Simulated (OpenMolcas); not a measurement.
## How basis sets differ on C3H7B (SMILES C=CBC)

C3H7B: 11 atoms, total charge 0, spin state singlet. As SMILES, `C=CBC`. The coordinates come from a PBE0-D4/def2-TZVP relaxation. This is one conformer, not always the lowest.

```xyz
11

C    -1.8112    0.3968    0.9701
C    -0.9428   -0.1247    0.0976
B     0.5568    0.2396    0.1486
C     1.5870   -0.3689   -0.8530
H    -2.8717    0.1584    0.9648
H    -1.4758    1.0927    1.7343
H    -1.3311   -0.8188   -0.6485
H     0.8945    1.0176    1.0018
H     1.2799   -0.1443   -1.8829
H     2.6181   -0.0407   -0.7222
H     1.5617   -1.4648   -0.7902
```

Each level gives the dipole moment (D). The values are calculated.

```csv
level,kind,program,value (D)
HF/ANO-RCC-MB (DKH2),Hartree–Fock,OpenMolcas,0.78
HF/STO-3G,Hartree–Fock,OpenMolcas,0.62
HF/3-21G,Hartree–Fock,OpenMolcas,0.85
HF/6-31G* (spherical functions),Hartree–Fock,OpenMolcas,0.78
```

The values span 0.62 to 0.85 D. Magnitudes only. Sets without polarisation functions give poor dipoles.

Timing: 4 timed runs behind this (inputs of 11 atoms) needed 1.3 to 6.3 s of wall time each, on one thread of Intel Xeon 6975P-C (Granite Rapids) or Intel Xeon Platinum 8259CL (Skylake/Cascade Lake). Launch command of the longest: `pymolcas step1.input > step1.log`. The hosts were shared, so the times are rough.
